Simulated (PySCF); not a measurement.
Shifts of the heteroatoms

Cartesian coordinates in Å; atom numbers follow the order of the lines, from 1:
```xyz
12

F    -2.7386    0.1222   -0.0773
C    -1.3931    0.0622   -0.0402
C    -0.6689    1.2407   -0.0033
C     0.7121    1.1766    0.0339
C     1.3404   -0.0600    0.0332
Cl    3.0650   -0.1371    0.0790
C     0.6056   -1.2357   -0.0031
C    -0.7756   -1.1761   -0.0392
H    -1.1832    2.1884   -0.0048
H     1.2988    2.0806    0.0637
H     1.1104   -2.1885   -0.0014
H    -1.3716   -2.0741   -0.0666
```

- shielding tensors at PBE0/pcSseg-1 (GIAO)
- coordinates at the GFN2-xTB level
- run in PySCF 2.14.0 with density-fitted response routines
- averaged over atoms made equivalent by symmetry, fast rotation or ring inversion, gas phase, no relativistic terms, one computed conformer

Q: What are the 19F shifts?

A: 
```tsv
atoms	environment	σ (ppm)	δ (ppm)
F1	aryl fluorine	289.5	-115.2
```

Shieldings were converted by a linear fit to measured shifts: 19F (scatter 6.0 ppm rms, 7.0 ppm with the 5 outliers that the fit left out vs CFCl3, solution or neat liquid, with a term for F on sp3 carbon). A few per cent of atoms miss by over 2 rms, more outside the fitted compound classes.

On a 600 MHz spectrometer 19F resonates near 564.6 MHz, so 1 ppm is 564.6 Hz.

The PBE0/pcSseg-1 NMR shielding run behind this (12 atoms in its input) took 32 s on one thread (processor not recorded).
